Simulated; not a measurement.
Species: I IX. Configuration: [Kr] 4d9 (the NIST ground configuration). All-electron calculation, Dirac Kohn-Sham, relativistic LDA (MacDonald-Vosko exchange, VWN5 correlation), spin-unpolarised, spherical densities, finite nucleus; open shells fill j = l - 1/2 first; Fermi nuclear charge, rms radius 4.75 fm. Program: a radial shooting solver on a logarithmic mesh with Libxc functionals.

Unscreened Slater integrals over Kohn-Sham orbitals (eV). Large and small components are both included.

integral,value
"F0(4d5/2,4d5/2)",27.855
"F2(4d5/2,4d5/2)",14.220
"F4(4d5/2,4d5/2)",9.4962
"F0(4d5/2,4d3/2)",28.000
"F2(4d5/2,4d3/2)",14.286
"G2(4d5/2,4d3/2)",14.271
"G4(4d5/2,4d3/2)",9.5304
"F0(4d5/2,4p3/2)",29.295
"F2(4d5/2,4p3/2)",15.025
"G1(4d5/2,4p3/2)",19.127
"G3(4d5/2,4p3/2)",11.923
"F0(4d5/2,4p1/2)",29.726
"G3(4d5/2,4p1/2)",11.943
"F0(4d3/2,4d3/2)",28.146
"F2(4d3/2,4d3/2)",14.356
"F0(4d3/2,4p3/2)",29.465
"F2(4d3/2,4p3/2)",15.127
"G1(4d3/2,4p3/2)",19.251
"G3(4d3/2,4p3/2)",12.008
"F0(4d3/2,4p1/2)",29.906
"G1(4d3/2,4p1/2)",19.404
"F0(4p3/2,4p3/2)",31.012
"F2(4p3/2,4p3/2)",16.291
"F0(4p3/2,4p1/2)",31.529
"G2(4p3/2,4p1/2)",16.475
"F0(4p1/2,4p1/2)",32.083

The run behind this took 0.12 s (wall time) on one thread (processor not recorded).
